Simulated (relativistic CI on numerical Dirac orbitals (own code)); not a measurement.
Computed by Dirac-Coulomb-Breit CI, KLI orbitals optimised for each configuration, QED by a radiative potential, unscaled Slater integrals (own radial code, finite nucleus).

CI space (outside the closed core [Xe] 4f14 5d10): 5f14.6s2.6p6, 5f14.6s2.6p5.6d, 5f13.6s2.6p6.6d, 5f14.6s2.6p5.6f, 5f13.6s2.6p6.7s, 5f14.6s2.6p5.7s, 5f14.6s.6p6.6d, 5f13.6s2.6p6.5g, 5f14.6s2.6p5.6g, 5f13.6s2.6p6.7p, 5f14.6s2.6p5.7p, 5f14.6s.6p6.6f, 5f13.6s2.6p6.6f, 5f13.6s2.6p6.7d, 5f14.6s2.6p5.7d, 5f13.6s2.6p6.8s, 5f14.6s2.6p5.8s, 5f14.6s.6p6.6g, 5f14.6p6.6d2, 5f14.6p5.6d3, 5f13.6p6.6d3, 5f14.6p5.6d2.6f, 5f13.6p6.6d2.7s, 5f14.6p5.6d2.7s. Double excitations out of closed p, d and f shells are left out; levels of such configurations are missing from the list, as are those of other unlisted configurations, and high levels can miss mixing partners. Some configurations lack a partner that the ground configuration has and come out too high, among them 5f13.6s2.6p6.5g, 5f14.6s2.6p5.6g, 5f13.6s2.6p6.7p, 5f14.6s2.6p5.7p, 5f13.6s2.6p6.6f.

At this charge transitions that keep the count of f electrons are usually good to a few per cent. Levels and lines within the n = 5 or 6 shells can be off by up to 10 % or somewhat more, and those that change n by about 2 %, since core polarisation is missing. Levels that differ in their count of f electrons can be misplaced by several ten thousand cm⁻¹, since the correlation energy of f electrons is missing or only estimated; rates across such gaps can be off by orders of magnitude.

Outline of the computed level scheme of Mt X. Lowest level of each configuration: 5f14.6s2.6p6 1S_0 at 0.0000 eV; 5f14.6s2.6p5.6d 3P°_0 at 41.7383 eV; 5f13.6s2.6p6.6d 3P°_2 at 54.4694 eV; 5f14.6s2.6p5.7s 3P°_2 at 60.0039 eV; 5f13.6s2.6p6.7s 3F°_4 at 72.2656 eV; 5f14.6s2.6p5.7p 3P_1 at 72.4503 eV; 5f13.6s2.6p6.7p 3G_4 at 85.1128 eV.

Some strong electric-dipole decays among the lowest 45 levels: 5f13.6s2.6p6.6d 1P°_1 → 5f14.6s2.6p6 1S_0 (2.2e+11 s⁻¹); 5f14.6s2.6p5.6d 1P°_1 → 5f14.6s2.6p6 1S_0 (7.2e+10 s⁻¹); 5f13.6s2.6p6.6d 3D°_1 → 5f14.6s2.6p6 1S_0 (3.8e+10 s⁻¹); 5f14.6s2.6p5.7p 3D_3 → 5f14.6s2.6p5.6d 3F°_4 (2.0e+10 s⁻¹); 5f14.6s2.6p5.7s 1P°_1 → 5f14.6s2.6p6 1S_0 (1.8e+10 s⁻¹); 5f14.6s2.6p5.7p 3P_2 → 5f14.6s2.6p5.6d 3D°_3 (1.7e+10 s⁻¹); 5f14.6s2.6p5.7p 3D_2 → 5f14.6s2.6p5.6d 3F°_3 (1.4e+10 s⁻¹); 5f13.6s2.6p6.7p 3G_4 → 5f13.6s2.6p6.6d 3H°_5 (1.4e+10 s⁻¹).

LS names give the leading component of a level, which can be under half, so a name can repeat, a term be missing and a line seem to break the LS rules.

Timing: the run behind this took 3.4 s of wall time on one thread of Arm Neoverse V2. The host was shared with other jobs.
